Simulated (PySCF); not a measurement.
Isotope clusters of molecular radical cations, worked from isotope masses and abundances (centroid m/z, relative intensity):

1. 135.0232 (100.0), 136.0263 (8.0)
2. 69.0573 (100.0), 70.0602 (4.8)
3. 91.9822 (100.0), 92.9856 (2.2)
4. 301.7194 (16.5), 303.7167 (42.0), 304.7184 (17.7), 305.7150 (63.6), 306.7162 (44.6), 307.7145 (89.0), 308.7139 (47.5), 309.7139 (100.0), 310.7114 (27.9), 311.7127 (75.8), 312.7088 (9.7), 313.7110 (37.1), 314.7062 (2.0), 315.7091 (11.6), 317.7070 (2.2)

Lines and terms under 0.3 % are left out. Candidates, as SMILES:
A. `[Cl][Mo]([Cl])([Cl])([Cl])([Cl])[Cl]`
B. `O=[P@H]1C=C1F`
C. `c1(C)cpcc(c1)C#N`
D. `C=C1C[C@@H]1N`

Task: Match clusters and compounds, and give each formula.

Result: 
1 = C, C7H6NP, monoisotopic mass of the neutral 135.0238 u; relative to that species, one 13C gives 7.6 % at +1 and one 15N gives 0.4 % at +1.
2 = D, C4H7N, monoisotopic mass of the neutral 69.0578 u; relative to that species, one 13C gives 4.3 % at +1 and one 15N gives 0.4 % at +1.
3 = B, C2H2FOP, monoisotopic mass of the neutral 91.9827 u; relative to that species, one 13C gives 2.2 % at +1.
4 = A, MoCl6, monoisotopic mass of the neutral 307.7185 u; relative to that species, one 92Mo gives 61.5 % at -6, one 94Mo gives 38.3 % at -4, one 95Mo gives 66.0 % at -3, one 96Mo gives 69.1 % at -2, one 97Mo gives 39.6 % at -1, one 37Cl gives 191.8 % at +2 and one 100Mo gives 39.9 % at +2.

Task: What is the mean mass of the whole cluster 4, and how does it compare with the molar mass?

Result: 308.646 u over all lines, faint ones too (the ion lacks one electron, 0.0005 u); standard atomic weights give 308.650 g/mol for MoCl6.

Task: Give the exact less the nominal mass of each, in mDa.

Result: MoCl6 -281.5, C2H2FOP -17.3, C7H6NP +23.8, C4H7N +57.8 (neutral, monoisotopic).

Abundances used (%; other tables differ somewhat): 12C 98.93, 13C 1.07; 14N 99.632, 15N 0.368; 1H 99.9885, 2H 0.0115; 16O 99.757, 17O 0.038, 18O 0.205; 92Mo 14.84, 94Mo 9.25, 95Mo 15.92, 96Mo 16.68, 97Mo 9.55, 98Mo 24.13, 100Mo 9.63; 35Cl 75.78, 37Cl 24.22.

Masses and patterns are calculated from tabulated isotope masses and abundances.

Cost: 4 timed runs behind this (inputs of 7 to 15 atoms) needed 6.7 to 75 s of wall time each, on one thread of Arm Neoverse V2 or Intel Xeon 6975P-C (where recorded). Some hosts were shared with other jobs, which can slow a run.
